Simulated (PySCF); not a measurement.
# Nuclear repulsion and electron count by hand

System: CrF2O2 (SMILES [O]=[Cr](=[O])([F])[F]), singlet, at a GFN2-xTB geometry (such geometries of metal compounds can be far from the true shape). Level: WB97M-V/STO-3G (PySCF). Sums are taken with unrounded values, so a last digit can differ.

Coordinates (Å):

```
atom         x         y         z
----  --------  --------  --------
Cr1    0.05210  -0.00918   0.01712
O2     1.23512  -0.33446  -0.92729
O3     0.50206   0.02829   1.49812
F4    -0.56708   1.48699  -0.39379
F5    -1.11601  -1.19036  -0.15927
```

Problem. Work out the nuclear repulsion energy and the numbers of alpha and beta electrons.

Solution. In atomic units each pair adds Z_i Z_j / r_ij, with r in bohr (1 bohr = 0.529177 Å).
| pair | r (Å) | r (bohr) | Z_i Z_j | term (Eh) |
|---|---|---|---|---|
| Cr1-O2 | 1.5483 | 2.9259 | 192 | 65.6215 |
| Cr1-O3 | 1.5483 | 2.9259 | 192 | 65.6215 |
| Cr1-F4 | 1.6706 | 3.1569 | 216 | 68.4215 |
| Cr1-F5 | 1.6706 | 3.1569 | 216 | 68.4215 |
| O2-O3 | 2.5596 | 4.8370 | 64 | 13.2315 |
| O2-F4 | 2.6173 | 4.9460 | 72 | 14.5573 |
| O2-F5 | 2.6173 | 4.9460 | 72 | 14.5573 |
| O3-F4 | 2.6173 | 4.9460 | 72 | 14.5573 |
| O3-F5 | 2.6173 | 4.9460 | 72 | 14.5573 |
| F4-F5 | 2.7431 | 5.1837 | 81 | 15.6259 |
The sum is 355.1728 Eh; PySCF gives 355.1728 Eh. The atomic numbers add up to 58, so at charge +0 there are 58 electrons; multiplicity 1 means 0 unpaired, so 29 alpha and 29 beta.
